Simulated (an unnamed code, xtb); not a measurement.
# C2H8B2: 4 structures ranked

4 gas-phase structures of C2H8B2, from a drawn sample of its isomers (lower ones may exist). Each was relaxed with GFN2-xTB; where two conformers were screened, the lower at r2SCAN-D4/def2-SVP is listed:

A. `BB(C)C`, a singlet
B. `BCBC`, a singlet
C. `BCCB`, a singlet
D. `BBCC`, a singlet

Question: Make a reasoned guess at their ranking by r2SCAN-D4/def2-SVP single-point energy.

Answer: Calculated order at r2SCAN-D4/def2-SVP: B (0.0), A (7.1), D (20.4), C (21.4) kcal/mol. Less than 1 kcal/mol parts D and C, so the order within that pair means little.

Energies above the lowest of each column, in kcal/mol; the last columns are at B3LYP/def2-SVP geometries and were run for some of them only (a dash: not run or not comparable):

```
structure  GFN2-xTB  HF/STO-3G  r2SCAN-D4/def2-SVP  B3LYP/def2-SVP  CCSD(T)/def2-SVP + ΔMP2/def2-TZVPP
        B       0.0        0.0                 0.0             0.0                                 0.0
        A      11.3        7.3                 7.1             7.6                                 7.8
        D      10.7       17.8                20.4            19.6                                20.3
        C       4.4       16.4                21.4               –                                   –
```

Every level run on B puts it lowest or level with the lowest. Flexible structures stand in one conformer each, not always the lowest. Frequencies (B3LYP/def2-SVP) were run for A, B, D alone. ΔMP2 is the change of the MP2 energy from the smaller to the larger basis.

Over these structures GFN2-xTB departs from r2SCAN-D4/def2-SVP by 7.7 kcal/mol on average once a common shift is removed. The r2SCAN-D4/def2-SVP energy: about 2.1 s on a shared host (unnamed code).

Hardware for the timed runs behind this: 2 threads of Intel Xeon Platinum 8259CL (Skylake/Cascade Lake). The machines were shared, and the unnamed code was a development build.
